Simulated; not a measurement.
Reactions of CH₇BSSi (`CBS[SiH3]`).

Gas-phase electronic energies from the program, PBE0-D4/def2-TZVP geometries. CCSD(T)/CBS adds triple-zeta CCSD(T) − MP2 to the extrapolated MP2 energy (def2 sets, frozen cores). This one scheme is used for every species. Double bonds are as drawn, so ΔE can hold a change between cis and trans. DFT in def2-TZVPP. B3LYP here is the variant with VWN-RPA as its local correlation; programs differ in this. Triplets are unrestricted, without spin–orbit coupling. For Ga, Ge outer-core shells are correlated without core-valence functions, which leaves a few kJ/mol of doubt a bond. Scalar relativity is left out up to krypton. One conformer a species, not always the lowest.

```csv
reaction,MP2/CBS(def2) (kJ/mol),B3LYP-D4 (kJ/mol)
`CBS[SiH3]` + `C=C[SiH](F)F` → `F[SiH](F)/C=C\[SiH3]` + `CBS`,66,57
`CBS[SiH3]` + `[SH][GeH3]` → `CB[S][GeH3]` + `[SiH3]S`,-3,-2
`CBS[SiH3]` → `BS[SiH3]` + `[CH2]` (triplet),500,478
`CBS[SiH3]` + `B[CH2][GaH2]` → `CB[CH2][GaH2]` + `BS[SiH3]`,2,1
`CBS[SiH3]` + `O[SiH](O)F` → `CBO[SiH](O)F` + `[SiH3]S`,-38,-50
`CBS[SiH3]` + SiH₄ → `[SiH3]BS[SiH3]` + CH₄,17,12
`CBS[SiH3]` + `[OH][GeH]([F])[SH]` → `[OH][GeH]([F])[S][SiH3]` + `CBS`,-12,-12
`CBS[SiH3]` + ethane → `CCBS[SiH3]` + CH₄,1,2
`CBS[SiH3]` → `CBS` + `[SiH2]`,311,280
`CBS[SiH3]` + `CC(=N)[SiH3]` → `C/C([SiH3])=N\[SiH3]` + `CBS`,28,17
```

Problem. Give the CCSD(T)/CBS values in the same order. (Estimate.)

Solution. Computed: 62, -3, 485, 1, -44, 13, -12, 1, 287, 27 kJ/mol.

Largest T1 diagnostic: 0.015, for `[SiH3]BS[SiH3]`.

Wall times of runs on species here (3 to 14 atoms): PBE0-D4/def2-TZVPP single point (23 runs), 0.25 to 4.9 s each on 2 to 4 threads, plus one NVIDIA H100 GPU for one of the runs; PBE0-D4/def2-TZVP vibrational analysis (17 runs), 0.9 s to 3.5 min each on 2 to 4 threads. They ran on various AMD EPYC, Arm Neoverse and Intel Xeon processors (where recorded). Some hosts and some GPUs were shared with other jobs. The program was a development build.
